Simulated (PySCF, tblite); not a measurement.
Isomers of C5H5NO2Si, one GFN2-xTB conformer each. Single-point energies are computed at PBE0/pcSseg-1 (PySCF, gas phase, no added dispersion term), electronic only.

| SMILES | GFN2-xTB relative energy (kcal/mol) |
| --- | --- |
| N#C/C=C/C(=O)[SiH2]C=O | 159.1 |
| N#C[Si@@H](C=O)/C=C\C=O | 163.1 |
| N#C[Si@H]1C=C(OC=O)C1 | 137.7 |
| N#C/C=C\C(=O)[SiH2]C=O | 160.4 |
| c1cc2c(cn1)O[SiH2]O2 | 1.3 |
| C#C/C=C(/C#N)O[SiH2]O | 84.9 |
| C#C[Si@H](O)c1ccno1 | 117.2 |
| c1cnc2c(c1)O[SiH2]O2 | 0.0 |
| C#Cc1ncc(O[SiH3])o1 | 70.5 |

Conformers: `[N:1]#[C:2]/[CH:3]=[CH:4]/[C:5](=[O:6])[SiH2:7][CH:8]=[O:9]` with C3–C4–C5–O6 -20°, C4–C5–Si7–C8 58°, C5–Si7–C8–O9 -59°; `[N:1]#[C:2][Si@@H:3]([CH:4]=[O:5])/[CH:6]=[CH:7]\[CH:8]=[O:9]` with C2–Si3–C4–O5 155°, C2–Si3–C6–C7 -70°, C6–C7–C8–O9 4°; `[N:1]#[C:2][Si@H:3]1[CH:4]=[C:5]([O:6][CH:7]=[O:8])[CH2:9]1` with C4–C5–O6–C7 -3°, C5–O6–C7–O8 -1°; `[N:1]#[C:2]/[CH:3]=[CH:4]\[C:5](=[O:6])[SiH2:7][CH:8]=[O:9]` with C3–C4–C5–O6 -38°, C4–C5–Si7–C8 64°, C5–Si7–C8–O9 -60°; `[CH:1]#[C:2]/[CH:3]=[C:4](/[C:5]#[N:6])[O:7][SiH2:8][OH:9]` with C3–C4–O7–Si8 0°, C4–O7–Si8–O9 179°, O7–Si8–O9–H 180°; `[CH:1]#[C:2][Si@H:3]([OH:4])[c:5]1[cH:6][cH:7][n:8][o:9]1` with C2–Si3–O4–H -75°, C2–Si3–C5–C6 -67°; `[CH:1]#[C:2][c:3]1[n:4][cH:5][c:6]([O:7][SiH3:8])[o:9]1` with C5–C6–O7–Si8 180°.

What does PBE0/pcSseg-1 give for the same structures?

| SMILES | PBE0/pcSseg-1 E (Eh) | PBE0/pcSseg-1 (kcal/mol) | GFN2-xTB (kcal/mol) | point group |
| --- | --- | --- | --- | --- |
| c1cnc2c(c1)O[SiH2]O2 | -687.66829 | 0.0 | 0.0 | Cs |
| c1cc2c(cn1)O[SiH2]O2 | -687.66195 | 4.0 | 1.3 | Cs |
| N#C[Si@H]1C=C(OC=O)C1 | -687.56641 | 63.9 | 137.7 | C1 |
| C#C/C=C(/C#N)O[SiH2]O | -687.55602 | 70.5 | 84.9 | Cs |
| N#C[Si@@H](C=O)/C=C\C=O | -687.54152 | 79.6 | 163.1 | C1 |
| C#C[Si@H](O)c1ccno1 | -687.53543 | 83.4 | 117.2 | C1 |
| C#Cc1ncc(O[SiH3])o1 | -687.53222 | 85.4 | 70.5 | Cs |
| N#C/C=C/C(=O)[SiH2]C=O | -687.51901 | 93.7 | 159.1 | C1 |
| N#C/C=C\C(=O)[SiH2]C=O | -687.51368 | 97.0 | 160.4 | C1 |

Both levels put the same isomer lowest; measured from each level's own lowest isomer, the values differ by up to 83.5 kcal/mol (N#C[Si@@H](C=O)/C=C\C=O: 163.1 against 79.6). As drawn, the lowest has an aromatic ring and an Si–O bond, which the highest lacks; the highest has a C=O bond, a C≡N group and an Si–C bond, which the lowest lacks. Neighbours under 2.5 kcal/mol apart (C#C[Si@H](O)c1ccno1 and C#Cc1ncc(O[SiH3])o1) can change places with a better method, another conformer or zero-point energy. N#C/C=C/C(=O)[SiH2]C=O and N#C/C=C\C(=O)[SiH2]C=O are stereoisomers, 3.3 kcal/mol apart in the conformers taken.

Which frontier levels, dipoles and rotational constants go with these structures?

```json
{"SMILES": "c1cnc2c(c1)O[SiH2]O2", "HOMO (eV, PBE0/pcSseg-1)": "-6.65", "LUMO (eV)": "-0.60", "dipole (D)": "2.47", "A, B, C (MHz)": "3733, 1237, 939.8"}
{"SMILES": "c1cc2c(cn1)O[SiH2]O2", "HOMO (eV, PBE0/pcSseg-1)": "-6.92", "LUMO (eV)": "-0.42", "dipole (D)": "3.24", "A, B, C (MHz)": "3790, 1203, 923.7"}
{"SMILES": "N#C[Si@H]1C=C(OC=O)C1", "HOMO (eV, PBE0/pcSseg-1)": "-8.05", "LUMO (eV)": "-1.23", "dipole (D)": "3.98", "A, B, C (MHz)": "3589, 685.5, 647.4"}
{"SMILES": "C#C/C=C(/C#N)O[SiH2]O", "HOMO (eV, PBE0/pcSseg-1)": "-7.27", "LUMO (eV)": "-2.08", "dipole (D)": "5.71", "A, B, C (MHz)": "1533, 1190, 675.4"}
{"SMILES": "N#C[Si@@H](C=O)/C=C\\C=O", "HOMO (eV, PBE0/pcSseg-1)": "-7.16", "LUMO (eV)": "-3.25", "dipole (D)": "4.29", "A, B, C (MHz)": "1695, 1325, 1047"}
{"SMILES": "C#C[Si@H](O)c1ccno1", "HOMO (eV, PBE0/pcSseg-1)": "-7.81", "LUMO (eV)": "-0.95", "dipole (D)": "2.60", "A, B, C (MHz)": "2496, 946.2, 775.9"}
{"SMILES": "C#Cc1ncc(O[SiH3])o1", "HOMO (eV, PBE0/pcSseg-1)": "-6.47", "LUMO (eV)": "-1.04", "dipole (D)": "2.95", "A, B, C (MHz)": "3200, 837.3, 668.7"}
{"SMILES": "N#C/C=C/C(=O)[SiH2]C=O", "HOMO (eV, PBE0/pcSseg-1)": "-7.46", "LUMO (eV)": "-3.30", "dipole (D)": "4.66", "A, B, C (MHz)": "2186, 726.1, 577.9"}
{"SMILES": "N#C/C=C\\C(=O)[SiH2]C=O", "HOMO (eV, PBE0/pcSseg-1)": "-7.36", "LUMO (eV)": "-3.05", "dipole (D)": "4.49", "A, B, C (MHz)": "3085, 731.5, 639.4"}
```

What happens when harmonic zero-point energies from GFN2-xTB frequencies are added?

```tsv
SMILES	ZPE (kcal/mol)	electronic (kcal/mol)	with ZPE (kcal/mol)
c1cnc2c(c1)O[SiH2]O2	57.2	0.0	0.0
c1cc2c(cn1)O[SiH2]O2	57.2	4.0	3.9
N#C[Si@H]1C=C(OC=O)C1	55.3	63.9	62.0
C#C/C=C(/C#N)O[SiH2]O	52.5	70.5	65.7
N#C[Si@@H](C=O)/C=C\C=O	53.6	79.6	76.0
C#C[Si@H](O)c1ccno1	55.0	83.4	81.1
C#Cc1ncc(O[SiH3])o1	52.9	85.4	81.0
N#C/C=C/C(=O)[SiH2]C=O	51.8	93.7	88.2
N#C/C=C\C(=O)[SiH2]C=O	51.8	97.0	91.6
```

The zero-point energies span 5.4 kcal/mol. The lowest isomer stays, but the order above it changes.

Wall times with 14 atoms in the input: PBE0/pcSseg-1 NMR shielding in PySCF (9 runs), 23 to 99 s each. They ran on one thread of various Arm Neoverse and Intel Xeon processors. The times give a sense of scale. The hosts were shared with other jobs, which can slow a run.
